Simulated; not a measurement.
# Reading a saddle point

A first-order saddle point of CCl4F3Si, doublet, PBE0-D4/def2-TZVP, with one imaginary mode of 278i cm⁻¹:

```xyz
9
angstrom
Cl 0.0570 0.0042 0.3210
Si -0.3374 0.0456 -2.1321
Cl -0.1290 -1.8413 -2.8618
Cl -2.2219 0.7246 -2.4846
Cl 1.0229 1.2829 -3.0018
C 0.3531 -0.0456 2.2247
F 1.2943 -0.9249 2.4858
F -0.7658 -0.3932 2.8199
F 0.7267 1.1477 2.6288
```

Program: an electronic-structure code. Basis: def2-TZVPP and def2-QZVPP. Cores are frozen in the correlated methods; orbitals are unrestricted. Extrapolation: Hartree–Fock as exp(−7.88 √X), correlation as X^−2.97.

(1) Which contacts change along the imaginary mode, and what lies on either side? (A judgement: the text doesn't fix the answer.)

(2) Which side is lower, and how far does the saddle lie above each? (To be estimated.)

No T1 diagnostic of these runs exceeds 0.015. ⟨S²⟩ of the unrestricted Hartree–Fock references: 0.75 to 0.82 (a pure state has 0.75). The unrestricted reference is spin-contaminated, which hurts MP2 most.

## Answers

(1) The calculation gives: The step is SiCl₄ ([Cl][Si]([Cl])([Cl])[Cl]) + CF₃ ([F][C]([F])[F]) → CClF₃ ([F][C]([F])([F])[Cl]) + SiCl₃ ([Cl][Si]([Cl])[Cl]), with the molecules in contact on both sides. Shortening one way: Cl1–C6; lengthening the same way: Cl1–Si2.
| pair | one side (Å) | saddle (Å) | other side (Å) |
| --- | --- | --- | --- |
| Cl1–C6 | 3.53 | 1.93 | 1.76 |
| Cl1–Si2 | 2.02 | 2.48 | 3.61 |

(2) The calculation gives: The side with Cl1–Si2 short is lower by 23.14 kcal/mol; the saddle lies 31.15 kcal/mol above it and 8.01 kcal/mol above the other (CCSD(T) at an estimated basis limit (MP2 extrapolated from triple and quadruple zeta, plus CCSD(T) − MP2 in triple zeta); electronic energies).

Radical steps of this kind take place in plasma deposition and etching.

Labels in which every atom is bracketed show which atoms are joined, not bond orders.

For scale, one of the runs: CCSD(T)/def2-TZVPP, 334 basis functions, launched by `dft run in.yaml --threads 4 --pin off --events-out ev --progress --plain --max-ram 66560MiB --backend cuda --devices 0, --max-vram 37GiB`. Hardware: 4 CPU threads of an AMD EPYC 7R13 and a share of one NVIDIA H100, shared host. Wall time 74 s; peak host memory 0.92 GiB.
